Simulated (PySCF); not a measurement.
Structure with atom numbers: `[F:1][C@@H:2]1[CH2:3][CH2:4][Si@H:5]1[CH:6]1[CH2:7][CH2:8]1`. Each H is labelled by its parent atom. Ha(C3), Ha(C4) are cis to F1 on the ring; Ha(C7), Ha(C8) are cis to Si5 on the ring; Hb(C3), Hb(C4) are trans to F1 on the ring; Hb(C7), Hb(C8) are trans to Si5 on the ring.

Geometry: GFN2-xTB; GIAO absolute shieldings from PySCF, gas phase, non-relativistic, averaged over equivalent atoms.

At HCTH407/6-31G (98 basis functions, 21 s wall time on 1 thread of an Arm Neoverse V1, shared host):
```csv
atoms,σ (ppm)
F1,376.1
C2,106.3
C3,163.0
C4,189.4
C7,191.2
C8,192.1
C6,195.7
Si5,399.3
H(C2),27.58
H(Si5),28.90
Hb(C3),30.08
Ha(C3),30.42
Ha(C4),31.63
Hb(C4),31.99
Hb(C7),32.15
Hb(C8),32.19
Ha(C7),32.47
Ha(C8),32.65
H(C6),33.07
```

Problem. Predict the values at OPBE/6-31++G** on the same geometry.

Solution. 
```json
{"atoms": "F1", "σ at OPBE/6-31++G**": "379.3", "change": "+3.2"}
{"atoms": "C2", "σ at OPBE/6-31++G**": "106.6", "change": "+0.3"}
{"atoms": "C3", "σ at OPBE/6-31++G**": "166.1", "change": "+3.1"}
{"atoms": "C4", "σ at OPBE/6-31++G**": "191.2", "change": "+1.8"}
{"atoms": "C7", "σ at OPBE/6-31++G**": "192.7", "change": "+1.5"}
{"atoms": "C8", "σ at OPBE/6-31++G**": "193.4", "change": "+1.3"}
{"atoms": "C6", "σ at OPBE/6-31++G**": "197.7", "change": "+2.0"}
{"atoms": "Si5", "σ at OPBE/6-31++G**": "376.5", "change": "-22.8"}
{"atoms": "H(C2)", "σ at OPBE/6-31++G**": "26.16", "change": "-1.42"}
{"atoms": "H(Si5)", "σ at OPBE/6-31++G**": "27.26", "change": "-1.64"}
{"atoms": "Hb(C3)", "σ at OPBE/6-31++G**": "28.88", "change": "-1.20"}
{"atoms": "Ha(C3)", "σ at OPBE/6-31++G**": "29.26", "change": "-1.16"}
{"atoms": "Ha(C4)", "σ at OPBE/6-31++G**": "30.38", "change": "-1.25"}
{"atoms": "Hb(C4)", "σ at OPBE/6-31++G**": "30.66", "change": "-1.33"}
{"atoms": "Hb(C7)", "σ at OPBE/6-31++G**": "30.99", "change": "-1.16"}
{"atoms": "Hb(C8)", "σ at OPBE/6-31++G**": "31.03", "change": "-1.16"}
{"atoms": "Ha(C7)", "σ at OPBE/6-31++G**": "31.39", "change": "-1.08"}
{"atoms": "Ha(C8)", "σ at OPBE/6-31++G**": "31.56", "change": "-1.09"}
{"atoms": "H(C6)", "σ at OPBE/6-31++G**": "31.73", "change": "-1.34"}
```

The largest change is at Si5 (silicon bonded to 3 C, H, in a 4-membered ring). Cost: 214 basis functions, 58 s wall time on 1 thread of an Arm Neoverse V1, shared host. The order of the carbon signals is the same at both levels.
